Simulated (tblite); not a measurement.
Compound: C₇H₁₃BO₂.
Atom-mapped SMILES: `[CH3:1][CH2:2][C@:3]12[CH2:4][C@:5]([B:6]([OH:7])[OH:8])([CH2:9]1)[CH2:10]2` (hydrogens: H11, H12, H13 on C1; H14, H15 on C2; H16, H17 on C4; H18 on O7; H19 on O8; H20, H21 on C9; H22, H23 on C10)

Computed with GFN2-xTB (tblite), gas phase: L-BFGS steps from a force-field or distance-geometry start until the largest atomic force falls under 0.01 eV/Å.

Step 6: E = -843.2059 eV
```
atom  x, y, z in Å  |  force x, y, z in eV/Å
C1     -2.7508    0.5855   -0.8834   -0.125   0.095   0.046
C2     -2.1462    0.4800    0.5316    0.103  -0.113  -0.083
C3     -0.6906    0.1231    0.3607   -0.077  -0.378  -0.295
C4      0.4043   -0.2032    1.3949   -0.446   0.078   0.300
C5      1.0621   -0.4493    0.0020    0.021   0.390   0.412
B6      2.6235   -0.6068   -0.0684    0.288  -0.094  -0.230
O7      3.2680    0.1688   -0.9745    0.000   0.236   0.394
O8      3.3710   -1.2815    0.8870   -0.008   0.719   0.014
C9      0.3821    0.8746   -0.4572   -0.268   0.164   0.017
C10    -0.2618   -1.1562   -0.3865    0.504  -0.289  -0.133
H11    -1.9648    0.6321   -1.6391   -0.145   0.027   0.175
H12    -3.3487    1.4818   -0.9901   -0.146   0.111   0.040
H13    -3.3830   -0.2688   -1.1230    0.082   0.037   0.118
H14    -2.2490    1.4099    1.1129   -0.046  -0.257  -0.278
H15    -2.6249   -0.3419    1.0866    0.034   0.346  -0.049
H16     0.7603    0.6314    2.0126    0.051  -0.077  -0.307
H17     0.2353   -1.0711    2.0502    0.037   0.145  -0.363
H18     4.0856    0.5183   -0.6099    0.235  -0.403  -0.490
H19     3.1654   -0.9762    1.7686   -0.147  -0.529   0.082
H20     0.7408    1.8314   -0.0572    0.048  -0.372   0.141
H21     0.2224    1.0083   -1.5326    0.011  -0.251   0.231
H22    -0.4466   -2.1244    0.0909   -0.010   0.255   0.035
H23    -0.4593   -1.2389   -1.4595    0.004   0.159   0.224
```

Step 7: E = -843.2934 eV
```
atom  x, y, z in Å  |  force x, y, z in eV/Å
C1     -2.7605    0.5894   -0.8789   -0.172   0.102  -0.068
C2     -2.1416    0.4817    0.5343   -0.134  -0.085  -0.328
C3     -0.6914    0.1103    0.3525   -0.257  -0.154  -0.139
C4      0.3916   -0.2038    1.4026   -0.266   0.099  -0.017
C5      1.0563   -0.4428    0.0149    0.396   0.209   0.183
B6      2.6204   -0.5979   -0.0640    0.618   0.056  -0.045
O7      3.2629    0.1928   -0.9612   -0.004   0.111   0.348
O8      3.3974   -1.2533    0.8918   -0.229   0.763  -0.027
C9      0.3765    0.8767   -0.4571   -0.194  -0.025   0.123
C10    -0.2479   -1.1699   -0.3935    0.277   0.055   0.059
H11    -1.9739    0.6379   -1.6347   -0.148   0.039   0.170
H12    -3.3679    1.4839   -0.9981   -0.015   0.015   0.147
H13    -3.3949   -0.2634   -1.1336    0.162   0.064   0.224
H14    -2.2589    1.4107    1.1111    0.103  -0.196  -0.263
H15    -2.6230   -0.3263    1.0950   -0.048   0.148   0.007
H16     0.7582    0.6205    2.0146    0.033   0.179  -0.227
H17     0.2493   -1.0620    2.0617   -0.115  -0.119  -0.283
H18     4.1226    0.4937   -0.6473    0.029  -0.439  -0.416
H19     3.1527   -1.0092    1.7852   -0.133  -0.542  -0.078
H20     0.7396    1.8295   -0.0659    0.040  -0.249   0.312
H21     0.2336    1.0217   -1.5286   -0.063  -0.358   0.074
H22    -0.4469   -2.1322    0.0732    0.039   0.073   0.233
H23    -0.4589   -1.2610   -1.4574    0.080   0.253   0.011
```

Step 8: E = -843.3721 eV
```
atom  x, y, z in Å  |  force x, y, z in eV/Å
C1     -2.7708    0.5946   -0.8758   -0.175   0.079  -0.135
C2     -2.1391    0.4806    0.5301   -0.305  -0.060  -0.416
C3     -0.6956    0.0959    0.3426   -0.282   0.087   0.032
C4      0.3753   -0.2016    1.4075    0.002   0.088  -0.244
C5      1.0573   -0.4319    0.0300    0.512  -0.015  -0.074
B6      2.6244   -0.5909   -0.0626    0.624   0.270   0.190
O7      3.2609    0.2150   -0.9468   -0.016   0.022   0.118
O8      3.4150   -1.2176    0.8970   -0.205   0.609  -0.053
C9      0.3678    0.8772   -0.4541   -0.033  -0.172   0.157
C10    -0.2288   -1.1800   -0.3981    0.006   0.272   0.186
H11    -1.9834    0.6429   -1.6279   -0.108   0.067   0.086
H12    -3.3835    1.4873   -1.0011    0.049  -0.032   0.210
H13    -3.4007   -0.2590   -1.1368    0.139   0.035   0.246
H14    -2.2645    1.4063    1.1033    0.225  -0.061  -0.208
H15    -2.6227   -0.3105    1.1009   -0.146  -0.068   0.058
H16     0.7574    0.6155    2.0103   -0.038   0.361  -0.118
H17     0.2574   -1.0570    2.0631   -0.225  -0.308  -0.157
H18     4.1523    0.4664   -0.6840   -0.032  -0.400  -0.305
H19     3.1400   -1.0455    1.7972   -0.167  -0.505  -0.108
H20     0.7397    1.8219   -0.0655   -0.006  -0.086   0.411
H21     0.2405    1.0235   -1.5232   -0.101  -0.381  -0.063
H22    -0.4465   -2.1349    0.0649    0.109  -0.075   0.337
H23    -0.4572   -1.2713   -1.4543    0.175   0.275  -0.150
```

Q: Estimate the geometry and energy of step 9. (The exact step hangs on the optimiser's Hessian estimate; all steps are aligned on step 8, rigid shifts and turns removed.)

A: E = -843.4562 eV, largest force 0.672 eV/Å
```
atom  x, y, z in Å  |  force x, y, z in eV/Å
C1     -2.7842    0.6013   -0.8748   -0.134   0.026  -0.157
C2     -2.1422    0.4780    0.5191   -0.342  -0.060  -0.295
C3     -0.7036    0.0819    0.3321   -0.143   0.261   0.173
C4      0.3584   -0.1978    1.4095    0.277   0.026  -0.295
C5      1.0651   -0.4199    0.0451    0.358  -0.212  -0.271
B6      2.6372   -0.5782   -0.0579    0.307   0.476   0.361
O7      3.2595    0.2399   -0.9315    0.217   0.022  -0.177
O8      3.4316   -1.1695    0.9026   -0.070   0.359   0.261
C9      0.3585    0.8750   -0.4486    0.162  -0.211   0.103
C10    -0.2079   -1.1869   -0.4000   -0.245   0.315   0.215
H11    -1.9953    0.6496   -1.6195   -0.039   0.104  -0.061
H12    -3.3995    1.4914   -1.0001    0.048  -0.023   0.232
H13    -3.4045   -0.2546   -1.1353    0.035  -0.050   0.196
H14    -2.2659    1.4001    1.0903    0.306   0.103  -0.143
H15    -2.6253   -0.2949    1.1076   -0.237  -0.243   0.059
H16     0.7554    0.6168    2.0025   -0.150   0.431  -0.029
H17     0.2614   -1.0568    2.0601   -0.289  -0.346  -0.082
H18     4.1838    0.4304   -0.7284   -0.209  -0.342  -0.229
H19     3.1230   -1.0936    1.8086   -0.135  -0.480  -0.317
H20     0.7394    1.8113   -0.0568   -0.082   0.047   0.432
H21     0.2456    1.0172   -1.5178   -0.110  -0.353  -0.130
H22    -0.4436   -2.1377    0.0626    0.196  -0.115   0.351
H23    -0.4515   -1.2760   -1.4528    0.277   0.263  -0.198
```

The energy changes by -0.0841 eV. The first-order estimate −F·Δx gives -0.1146 eV and the mean of the old and new forces, exact on a quadratic surface, -0.0831 eV. The step makes an angle of 60° with the force vector and moves no atom by more than 0.065 Å.

What follows is the cost of the whole relaxation. The run took 0.86 s on one thread, Arm Neoverse V1 (aarch64), shared host with 32 logical CPUs at a one-minute load of 9.0.
